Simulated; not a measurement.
A geometry optimisation was started from the structure below. H4S2Si2 (intended: SMILES [SiH2]1[SiH2]SS1), force-field geometry of the drawing.

```xyz
8

Si     1.1145    -0.1041    -0.0107
Si    -1.0361    -0.4183     0.0676
S     -1.3480     1.6928    -0.1626
S      0.7931     2.0056    -0.2406
H      1.7232    -0.6948    -1.2116
H      1.7728    -0.4173     1.2662
H     -1.5346    -1.1707    -1.0930
H     -1.4849    -0.8932     1.3847
```
Charge 0, spin multiplicity 1.

**Question.** Where does a relaxation with PBE0/def2-TZVP, restricted take it?

**Answer.** After 5 energy evaluations the energy has fallen by 28.00 kJ/mol and the intended bonds are there. The end point (C2v): first-order saddle, 65i cm⁻¹. The lowest imaginary mode moves mainly H8, H7, H6, H5, S3. The symmetry of the start probably held the run here.
Displaced along the imaginary mode, the structure relaxes by a further 4.08 kJ/mol and now the bonds are those of the previous point (now against before: another conformation, Si–S–S–Si torsions 30° against 0°). The end point (C2): minimum.

Final geometry:
Distances (Å): Si1–Si2 2.318, Si1–S4 2.164, Si1–H5 1.488, Si1–H6 1.487, Si2–S3 2.164, Si2–H7 1.487, Si2–H8 1.488, S3–S4 2.115; angles (°): Si2–Si1–S4 83.9, Si2–Si1–H5 113.9, Si2–Si1–H6 123.2, S4–Si1–H5 112.5, S4–Si1–H6 111.4, H5–Si1–H6 109.5, Si1–Si2–S3 83.9, Si1–Si2–H7 123.2, Si1–Si2–H8 113.9, S3–Si2–H7 111.4, S3–Si2–H8 112.5, H7–Si2–H8 109.5, Si2–S3–S4 89.0, Si1–S4–S3 89.0.

Bonds are judged by distance (1.2 times the sum of covalent radii, 1.32 for bridging hydrogen, 1.5 where pieces are held stiffly; atoms across a flat four-ring of two O, N, S or halogen bridges, and doubly bridged s-block atoms, are not joined).
